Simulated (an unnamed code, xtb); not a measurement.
Ranking isomers of C2H8NPSi2

6 gas-phase structures of C2H8NPSi2, from a drawn sample of its isomers (lower ones may exist). Each was relaxed with GFN2-xTB; where two conformers were screened, the lower at r2SCAN-D4/def2-SVP is listed:

A. `N[SiH2]C#C[SiH2]P`, a singlet
B. `C#C[Si@H](P)[SiH2]N`, a singlet
C. `C#C[Si@H](N)[SiH2]P`, a singlet
D. `C#C[Si@@H](N)P[SiH3]`, a singlet
E. `C#C[SiH2]N[SiH2]P`, a singlet
F. `N#C[SiH2]C[SiH2]P`, a singlet

**Question.** Make a reasoned guess at their ranking by r2SCAN-D4/def2-SVP single-point energy.

**Answer.** Calculated order at r2SCAN-D4/def2-SVP: F (0.0), E (54.2), A (59.5), D (66.4), C (100.9), B (111.3) kJ/mol.

Energies above the lowest of each column, in kJ/mol; the last columns are at B3LYP-D3(BJ)/def2-SVP geometries and were run for some of them only (a dash: not run or not comparable):

```csv
structure,GFN2-xTB,HF/STO-3G,r2SCAN-D4/def2-SVP,B3LYP-D3(BJ)/def2-SVP,CCSD(T)/def2-SVP + ΔMP2/def2-TZVPP
F,78.7,0.0,0.0,0.0,0.0
E,0.0,165.2,54.2,48.5,30.9
A,62.1,159.0,59.5,65.2,48.9
D,64.9,194.3,66.4,69.7,–
C,118.1,204.7,100.9,–,–
B,113.9,217.8,111.3,–,–
```

CCSD(T)/def2-SVP + ΔMP2/def2-TZVPP puts F lowest of those it was run on; GFN2-xTB picks E. Flexible structures stand in one conformer each, not always the lowest. Frequencies (GFN2-xTB) were run for A, E, F alone. The ΔMP2 step shifts differences by up to 28.0 kJ/mol, which makes them less sure. ΔMP2 is the change of the MP2 energy from the smaller to the larger basis.

Over these structures GFN2-xTB departs from r2SCAN-D4/def2-SVP by 26.9 kJ/mol on average once a common shift is removed. The r2SCAN-D4/def2-SVP energy: about 1.5 s on a shared host (unnamed code).

Hardware used for the timed runs behind this: 4 threads of Arm Neoverse V2. The machines were shared with other jobs. The unnamed code was a development build.
